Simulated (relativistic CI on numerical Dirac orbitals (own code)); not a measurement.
## Ts47+: q coefficients and field-shift factors

Method of calculation: Dirac-Coulomb-Breit CI, separate exchange-only KLI orbitals for each configuration, derivatives by finite differences, unscaled Slater integrals, QED left out (own radial code, finite nucleus).

Configuration list (outside the closed core [Kr] 4d10 4f14 5s2): 5p6 5d2, 5p6 5d 5f, 5p5 5d3, 5p6 5f2, 5p4 5d4, 5p6 5d 6s, 5p6 5f 6s, 5p6 5d 6p. Levels of other configurations are missing.

With x = (α/α₀)² − 1 an excitation energy changes as ω = ω₀ + qx; K = 2q/ω₀ is the relative enhancement. Terms are leading LS components, so labels can repeat. The field-shift factor is F = δν/δ⟨r²⟩ for the transition from the lowest level.

Lowest level 5p6 5d2 3F_2.

| Level | ω₀ (cm⁻¹) | q (cm⁻¹) | K | F (GHz/fm²) |
| --- | --- | --- | --- | --- |
| 5p6 5d2 3P_0 | 63134 | 6822 | 0.216 | 0.724 |
| 5p6 5d2 3F_3 | 425924 | 445300 | 2.09 | 242 |
| 5p6 5d2 3P_2 | 453592 | 445700 | 1.97 | 245 |
| 5p6 5d2 3P_1 | 464196 | 447400 | 1.93 | 244 |
| 5p6 5d2 1G_4 | 469309 | 445900 | 1.9 | 248 |
| 5p6 5d2 3F_4 | 875371 | 890400 | 2.03 | 486 |
| 5p6 5d2 1D_2 | 895763 | 891600 | 1.99 | 496 |
| 5p6 5d2 1S_0 | 954936 | 891200 | 1.87 | 499 |
| 5p5 5d3 3D°_2 | 1498837 | 111600 | 0.149 | 485 |
| 5p5 5d3 5D°_1 | 1519837 | 121100 | 0.159 | 493 |
| 5p5 5d3 3P°_0 | 1523634 | 110100 | 0.145 | 488 |
| 5p5 5d3 3F°_3 | 1537701 | 110200 | 0.143 | 488 |
| 5p5 5d3 5F°_3 | 1887293 | 550600 | 0.583 | 735 |
| 5p5 5d3 5S°_2 | 1906553 | 551600 | 0.579 | 735 |
| 5p5 5d3 5G°_4 | 1910197 | 551400 | 0.577 | 738 |
| 5p5 5d3 5D°_2 | 1926879 | 557800 | 0.579 | 740 |
| 5p5 5d3 5D°_1 | 1928482 | 552200 | 0.573 | 731 |
| 5p5 5d3 5D°_0 | 1937867 | 552900 | 0.571 | 735 |
| 5p5 5d3 3G°_5 | 1940359 | 551600 | 0.569 | 743 |
| 5p5 5d3 3G°_3 | 1941363 | 553500 | 0.57 | 740 |
| 5p5 5d3 3F°_4 | 1941398 | 550100 | 0.567 | 740 |
| 5p5 5d3 3H°_6 | 1945393 | 547100 | 0.562 | 742 |
| 5p5 5d3 3G°_4 | 1967984 | 550700 | 0.56 | 744 |

At this charge energies of transitions that change n are usually good to better than 1 %, and those within a shell (Δn = 0) to a few per cent.
